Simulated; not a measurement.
Reactions of C₄H₈Cl₂, SMILES `CCC(Cl)CCl`.

Calculated with an electronic-structure code (gas phase, PBE0-D4/def2-TZVP geometries, no zero-point term in ΔE). CCSD(T)/CBS is the MP2 limit (def2-TZVPP, def2-QZVPP) plus CCSD(T) − MP2 in def2-TZVPP, frozen cores. This one scheme is used for every species. Functionals use def2-TZVPP. def2 core potentials past Kr. For Br, Sn outer-core shells are correlated without core-valence functions, which leaves a few kJ/mol of doubt a bond. Scalar relativity is left out up to krypton. Each species was taken in one conformer, which may not be the lowest.

```
                                                              reaction  CCSD(T)/CBS(def2) (kJ/mol)
`CCC(Cl)CCl` + `[OH][Al]([F])[Br]` → `C[O][Al]([F])[Br]` + `CC(Cl)CCl`                          62
    `CCC(Cl)CCl` + `[OH][SnH2][F]` → `[OH][SnH]([F])[CH2]Cl` + `CCCCl`                          -7
         `CCC(Cl)CCl` + `O[SiH2]B(O)F` → `CO[SiH2]B(O)F` + `CC(Cl)CCl`                          48
               `CCC(Cl)CCl` + `CCC(C)(C)C` → `CCCC(C)(C)CC` + `ClCCCl`                          17
           `CCC(Cl)CCl` + `C[Si](O)(F)F` → `CCO[Si](C)(F)F` + `ClCCCl`                           ?
```

(1) Fill in the missing values. (Estimate.)

Largest T1 diagnostic: 0.014, for `[OH][SnH2][F]`.

## Answers

(1) The calculation gave: `CCC(Cl)CCl` + `C[Si](O)(F)F` → `CCO[Si](C)(F)F` + `ClCCCl`: +59.0 kJ/mol.

Wall times of runs on species here (5 to 26 atoms): PBE0-D4/def2-TZVPP single point (14 runs), 1.6 to 19 s each on 2 to 6 threads, plus one NVIDIA H100 GPU for 4 of the runs; PBE0-D4/def2-TZVP vibrational analysis (8 runs), 45 s to 3.3 min each on 2 to 4 threads. They ran on various AMD EPYC, Arm Neoverse and Intel Xeon processors (where recorded). Some hosts and some GPUs were shared, and the program was a development build.
